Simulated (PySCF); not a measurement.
Run record: geometry optimisation, `c1(sc(B(C)C)cc1)[Se]C`.

Computed with PBE0-D3(BJ)/def2-SVP geometry optimisation, gas phase (PySCF 2.14.0). Start geometry: GFN2-xTB. A driver script takes a list of jobs; this job's settings line and coordinates (Å) are shown.

Input:
```
{"job": {"xc": "PBE0", "basis": "def2-SVP", "d3": "d3bj", "grid": 2, "kind": "geom"}, "charge": 0, "multiplicity": 1}
C     -4.182010     0.533006     0.094166
Se    -3.571831    -0.572270    -1.391643
C     -1.713987    -0.481338    -1.068578
C     -0.746174    -1.097708    -1.821316
C      0.541885    -0.845846    -1.338742
C      0.601081    -0.043182    -0.220748
B      1.823138     0.434026     0.570662
C      1.654960     1.361042     1.836861
C      3.264923    -0.021112     0.103872
S     -1.027782     0.410975     0.238643
H     -5.266058     0.574627     0.036242
H     -3.870846     0.077887     1.031282
H     -3.759896     1.530222    -0.003647
H     -0.973690    -1.702508    -2.682695
H      1.427367    -1.245779    -1.800733
H      2.124944     0.912856     2.711631
H      2.164406     2.312037     1.682618
H      0.620598     1.581147     2.093433
H      3.445606     0.228141    -0.940513
H      4.065068     0.422527     0.690768
H      3.369378    -1.103049     0.177966
```

Output:
```
step   0  E = -3096.57812729  max force = 0.011649
step   1  E = -3096.58021660  max force = 0.001766
step   2  E = -3096.58025163  max force = 0.000692
step   3  E = -3096.58025752  max force = 0.000648
step   4  E = -3096.58025979  max force = 0.000423
optimisation converged
```

Energies in Eh; «max force» is the largest Cartesian gradient component in Eh/bohr.

Give the first gradient maximum in eV/Å.

With 1 Eh/bohr = 51.422 eV/Å, 0.599 eV/Å.

How much energy does the optimisation release, in eV?

E(step 0) − E(last step) = 0.002133 Eh, which is 0.058 eV.

Summary of the converged run: final energy -3096.58026 Eh after 4 steps; dipole 1.02 D.

Where do the atoms end?

0.025 Å rms from the input after alignment:
```
atom  x, y, z in Å
C1    -4.3033    0.3117    0.1564
Se2   -3.6956   -0.7773   -1.3252
C3    -1.8446   -0.6831   -0.9998
C4    -0.8684   -1.2996   -1.7662
C5     0.4291   -1.0470   -1.2777
C6     0.4773   -0.2460   -0.1455
B7     1.6931    0.2376    0.6693
C8     1.5191    1.1596    1.9343
C9     3.1388   -0.2157    0.2175
S10   -1.1481    0.1914    0.3026
H11   -5.3986    0.3417    0.0854
H12   -4.0091   -0.1410    1.1128
H13   -3.9017    1.3307    0.0750
H14   -1.0913   -1.9077   -2.6443
H15    1.3329   -1.4446   -1.7440
H16    2.0155    0.6942    2.8039
H17    2.0634    2.1061    1.7655
H18    0.4846    1.4058    2.2171
H19    3.3193    0.0141   -0.8460
H20    3.9478    0.2381    0.8087
H21    3.2324   -1.3122    0.3082
```

Estimate the wall time. Hardware: one thread of an Arm Neoverse V2, shared host. And the peak memory of the process?

About 2.6 min, with 1.1 GiB resident at the peak, the Python interpreter and its libraries included.
Labels such as C1 count atoms from 1, the log's own numbers from 0.
